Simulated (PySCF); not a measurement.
Lowest empty level (eV) of eight compounds of closed-shell metals: PBE beside B3LYP, computed with PySCF for isolated molecules in the bases named; differences from unrounded values. The eight are the first of their class met in an unordered collection, after screening for sound electronic states; none was chosen by its value. Each molecule has one DFT geometry for both levels.

```tsv
molecule	basis	B3LYP	PBE	difference
Ga(Br)2(OH) (Br₂GaHO), SMILES [Br][Ga]([Br])[OH]	def2-TZVP	-2.11	-2.68	-0.58
C3H9AlS, SMILES C[S][Al]([CH3])[CH3]	def2-TZVP	-0.59	-1.15	-0.56
C₂H₉AlN₂, SMILES C[NH][AlH][NH]C	def2-TZVP	0.12	-0.42	-0.53
Al(Cl)(OH)2(OH2) (AlClH4O3), SMILES O.[OH][Al]([OH])[Cl] (of its parts, which are bonded in the computed structure), neutral, multiplicity 1	def2-TZVP	-0.61	-1.14	-0.53
AlClH₄O₂Si, SMILES [OH][Al]([OH])[SiH2]Cl	def2-TZVP	-1.25	-1.82	-0.57
Ga(H)(Cl)2(SH2) (Cl2GaH3S), SMILES S.[Cl][GaH][Cl] (of its parts, which are bonded in the computed structure), neutral, multiplicity 1	def2-TZVP	-1.15	-1.87	-0.72
Ga(H)(OH)2(OH2) (GaH5O3), SMILES O.[OH][GaH][OH] (of its parts, which are bonded in the computed structure), neutral, multiplicity 1	def2-TZVP	-0.08	-0.61	-0.53
Al(F)(NHMe)(OH) (CH5AlFNO), SMILES C[NH][Al]([OH])[F]	def2-TZVP	-0.69	-1.22	-0.53
```

PBE lies below B3LYP in 8 and above it in 0 of the eight; the mean signed difference is -0.57 and the largest -0.72 eV.
